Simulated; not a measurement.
All values below come from frozen-core CCSD(T)/cc-pVTZ // M06-2X/def2-TZVP run with an electronic-structure code.

Input:
```yaml
crystal:
  periodic: [false, false, false]
  atoms:
    - { symbol: B, position_ang: [1.354739, -0.152724, -0.052315] }
    - { symbol: C, position_ang: [-0.17099, 0.022834, 0.064983] }
    - { symbol: N, position_ang: [-1.445612, 0.204561, -0.189665] }
    - { symbol: O, position_ang: [0.323809, -0.15048, 1.212584] }
    - { symbol: H, position_ang: [2.026171, 0.826682, -0.123589] }
    - { symbol: H, position_ang: [1.773994, -1.231866, -0.325769] }
    - { symbol: H, position_ang: [-1.761875, 0.335764, -1.133772] }
    - { symbol: H, position_ang: [-2.119912, 0.213247, 0.563011] }
basis:
  gaussian: { orbitals: cc-pVTZ }
correlation:
  method: ccsd_t
```

Output:

```
WARN dft: RAYON_NUM_THREADS=2 ignored (pool sized by the plan → 2); use --threads N
Functional definition: HF
1021 factors; integrals over basis functions are off by at most 1.1e-3 eV
mean field evaluation 1: about -5283.0886 eV, gradient 3.4e1 eV
mean field evaluation 2: about -5283.0926 eV, gradient 3.4e1 eV
mean field evaluation 4: about -5285.7483 eV, gradient 5.0e0 eV
mean field evaluation 8: about -5285.8121 eV, gradient 1.1e-1 eV
mean field evaluation 16: about -5285.8029 eV, gradient 1.3e0 eV
mean field -5285.81222036 eV, -194.2500162462 hartree, gradient 1.6e-6 eV, S^2 0.000000; 0 other end points of the search recorded, 0 dependent functions left out
4 core orbitals not correlated
reference -5285.81222036 eV, -194.2500162462 hartree; 11, 11 occupied and 161, 161 virtual orbitals, 1021 factors
second order -19.21330902 eV of doubles, -0.00000000 eV of singles
cycle   1  -19.11627170 eV  change    9.7e-2 eV  update   1.1e-1
cycle   2  -19.62750967 eV  change   -5.1e-1 eV  update   3.5e-2
cycle   3  -19.76332364 eV  change   -1.4e-1 eV  update   1.9e-2
cycle   4  -19.74862372 eV  change    1.5e-2 eV  update   5.3e-3
cycle   5  -19.74482931 eV  change    3.8e-3 eV  update   2.3e-3
cycle   6  -19.74606722 eV  change   -1.2e-3 eV  update   7.0e-4
cycle   7  -19.74556290 eV  change    5.0e-4 eV  update   2.6e-4
cycle   8  -19.74550740 eV  change    5.5e-5 eV  update   1.1e-4
cycle   9  -19.74556793 eV  change   -6.1e-5 eV  update   4.7e-5
cycle  10  -19.74556357 eV  change    4.4e-6 eV  update   2.0e-5
perturbative correction -0.85723779 eV, -0.0315029077 hartree
Total energy: -5306.41502173 eV, -195.0071552312 hartree
```

Cost: around 60 core-seconds (rough).
